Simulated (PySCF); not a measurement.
These are PBE-D3(BJ)/def2-TZVP // PBE-D3(BJ)/def2-SVP (PySCF) values and carry that method's errors. Isolated molecules, 0 K electronic values unless said otherwise. 

Reference species: [Ti(CH3)4] (neutral, multiplicity 1).

| Quantity | Value |
|---|---|
| mean distance from the central atom to its bonded neighbours | 2.070 Å |
| charge on the central atom (Mulliken) | 1.19 e |
| HOMO | -6.14 eV |

After one change: the mean distance from the central atom to its bonded neighbours decreases by 0.281 Å; the charge on the central atom (Mulliken) drops by 0.54 e; the HOMO drops by 0.82 eV.

### Question
Which change was made? The new species is one of these.
(A) [Ti(CH3)3(H)]
(B) [Ti(CH3)(H)3]
(C) [Ti(H)4]

### Answer
B, [Ti(CH3)(H)3]
